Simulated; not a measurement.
Species: Lv. Configuration: [Rn] 5f14 6d10 7s2 7p4 (a chosen configuration; the ground configuration is not known).

Calculated with a radial shooting solver on a logarithmic mesh with Libxc functionals: non-relativistic Kohn-Sham, PBEsol, spin-unpolarised, spherical densities, point nucleus; relativity is left out, which matters for an element this heavy.

Energy parts (hartree):
part                        energy
total                  -44485.6396
kinetic                 44478.0735
electron-nucleus      -105321.1149
Hartree                 16984.7878
exchange-correlation     -627.3860

Orbitals (lengths in bohr, moments of r in powers of bohr; r(90%) holds 90 % of the orbital's charge):
orbital  occ.  eigenvalue (hartree)  r(90%)      <r^2>
1s          2             -5972.958  0.0231  0.0002263
2s          2             -1086.643  0.0826   0.003417
2p          6             -1059.254  0.0731   0.002494
3s          2             -296.8526   0.192    0.01989
3p          6             -282.7451   0.185    0.01795
3d         10             -256.3347   0.164    0.01330
4s          2             -85.95389   0.384    0.08272
4p          6             -78.92262   0.383    0.08121
4d         10             -65.67686   0.378    0.07652
4f         14             -46.96850   0.357    0.06421
5s          2             -22.21073   0.734     0.3069
5p          6             -19.06520   0.754     0.3203
5d         10             -13.30834   0.800     0.3526
5f         14              -5.81095   0.914     0.4369
6s          2              -4.19026    1.49      1.253
6p          6              -3.07199    1.60      1.435
6d         10              -1.24100    1.98      2.101
7s          2              -0.43398    3.72      7.483
7p          4              -0.20195    4.62      11.19

The highest occupied level is 7p at -5.495 eV. Virial ratio -V/T = 2.00017. Summed over all electrons, <r^2> = 106.6 bohr^2, which gives a Langevin (diamagnetic) susceptibility term of -84.5 x 10^-6 cm^3/mol. The electron density at the nucleus is 1.135e+06 e/bohr^3. The density falls to 0.001 e/bohr^3 at r = 5.05 bohr.

Timing: the run behind this took 0.18 s on one thread (processor not recorded).
